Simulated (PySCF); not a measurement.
# A survey of 17O NMR shifts

All values are calculated (PySCF): PBE0/pcSseg-1 with gauge-including orbitals, coordinates at the PBE0-D3(BJ)/def2-SVP level. No solvent model, equivalent nuclei averaged, one conformer, relativity neglected.

Shieldings were converted by a linear fit to measured shifts: 17O (scatter 13.4 ppm rms, 14.2 ppm with the 1 outlier that the fit left out vs liquid water, solution or neat liquid). A few per cent of atoms miss by over 2 rms, more outside the fitted compound classes.

(1) Give the 17O shifts of `CO[SiH]1CC=CC1`, `[SiH3]O/C=C\C1CC1`, `CO/C=C\[C@@H]1C[SiH2]1`, `FC(F)(F)CO[SiH3]`, `C=CC[C@H]1CC[O+]([GaH3-])C1`, `C=C(OC)[C@@H]1C[SiH2]1`.

(2) Order these by 17O shift, lowest first.
A. C=C/C=C\CO[SiH3]
B. C1CC[O+]([GaH2-][CH]2CC2)C1
C. C=C(O[SiH3])C1CC1
D. CC(=O)N[SiH2]C(C)(C)C

## Answers

(1) 
```
                   compound                     environment  δ (ppm)
             CO[SiH]1CC=CC1          oxygen bonded to C, Si    -20.4
          [SiH3]O/C=C\C1CC1          oxygen bonded to C, Si     42.8
     CO/C=C\[C@@H]1C[SiH2]1                    ether oxygen     43.3
           FC(F)(F)CO[SiH3]          oxygen bonded to C, Si    -32.1
C=CC[C@H]1CC[O+]([GaH3-])C1  donor oxygen of a Lewis adduct     16.4
     C=C(OC)[C@@H]1C[SiH2]1                    ether oxygen     66.6
```

(2) A (-23.0 ppm, oxygen bonded to C, Si), B (23.1 ppm, donor oxygen of a Lewis adduct), C (74.4 ppm, oxygen bonded to C, Si), D (383.9 ppm, amide-type carbonyl oxygen).

In solution the two oxygens of a carboxylic acid give one averaged line by proton exchange, and hydrogen bonding shields acid and N–H amide carbonyl oxygens by tens of ppm; neither is in these numbers.

Relativistic effects, spin–orbit coupling among them, are left out; they matter for the fourth-row atoms present and their neighbours.

Timing: 10 timed runs behind this (PBE0/pcSseg-1 NMR shielding; inputs of 12 to 24 atoms) took 12 s to 2.1 min of wall time each (median 29 s), on one thread of various Arm Neoverse processors. The hosts were shared with other jobs, which can slow a run.
